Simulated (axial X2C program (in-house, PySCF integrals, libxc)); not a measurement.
Low determinants of Fm⁺

Computed with an axial X2C code built on PySCF integrals, basis dyall-v3z (cores contracted in-house), spin-free (one-electron X2C) and two-component (2c, atomic mean-field Coulomb and Gaunt terms). Energies in eV from the lowest row of each column (rows without correlated energies are left out; n/a marks j-coupled starts, which PBE0 does not hold); electrons by l are Mulliken totals of the Hartree–Fock solution, and PBE0 can relax to another configuration under the same block occupation. Coupled cluster uses truncated natural virtuals with an MP2 remainder. Frozen shells in the correlated columns: 5 s, 4 p, 3 d, 1 f.

The low spin-free determinants:

| electrons by l | M_S, M_L | HF | MP2 | PBE0 |
| --- | --- | --- | --- | --- |
| s13 p30 d30 f26 | 3/2, 5 | 0.00 | 0.00 | 0.27 |
| s13 p30 d30 f26 | 3/2, 4 | 0.05 | 0.04 | 0.02 |
| s13 p30 d30 f26 | 1/2, 5 | 0.06 | 0.09 | 0.37 |
| s13 p30 d30 f26 | 1/2, 4 | 0.11 | 0.12 | 0.12 |
| s13 p30 d30 f26 | 3/2, 2 | 0.17 | 0.14 | 0.01 |
| s13 p30 d30 f26 | 3/2, 3 | 0.26 | 0.19 | 0.00 |
| s13 p30 d30 f26 | 3/2, 0 | 0.27 | 0.24 | 0.14 |
| s13 p30 d30 f26 | 1/2, 0 | 0.33 | 0.32 | 0.25 |

And the two-component ones:

| electrons by l | 2M_J | HF | MP2 | PBE0 |
| --- | --- | --- | --- | --- |
| s13 p30 d30 f26 | 13 | 0.00 | 0.00 | 0.16 |
| s13 p30 d30 f26 | 11 | 0.06 | 0.09 | 0.27 |
| s13 p30 d30 f26 | 11 | 0.14 | 0.11 | 0.00 |
| s13 p30 d30 f26 | 9 | 0.19 | 0.19 | 0.10 |
| s13 p30 d30 f26 | 7 | 0.26 | 0.22 | 0.14 |
| s13 p30 d30 f26 | 9 | 0.33 | 0.25 | 0.08 |
| s13 p30 d30 f26 | 5 | 0.30 | 0.27 | 0.21 |
| s13 p30 d30 f26 | 7 | 0.38 | 0.32 | 0.16 |

Tabulated ground level (NIST Atomic Spectra Database, from theory): J = 13/2; in such heavy atoms levels mix terms and configurations.

Spin-free rows of one term, and 2c rows of one J level, should be degenerate; broken spherical symmetry, the missing current term of PBE0 and determinants that mix terms or J levels spread them. The search is wide but not exhaustive and can miss a configuration; gaps between s and d configurations can be off by some tenths of an eV with this basis and core.

The run took 2.5 min on 1 thread of Arm Neoverse V2 (shared host).
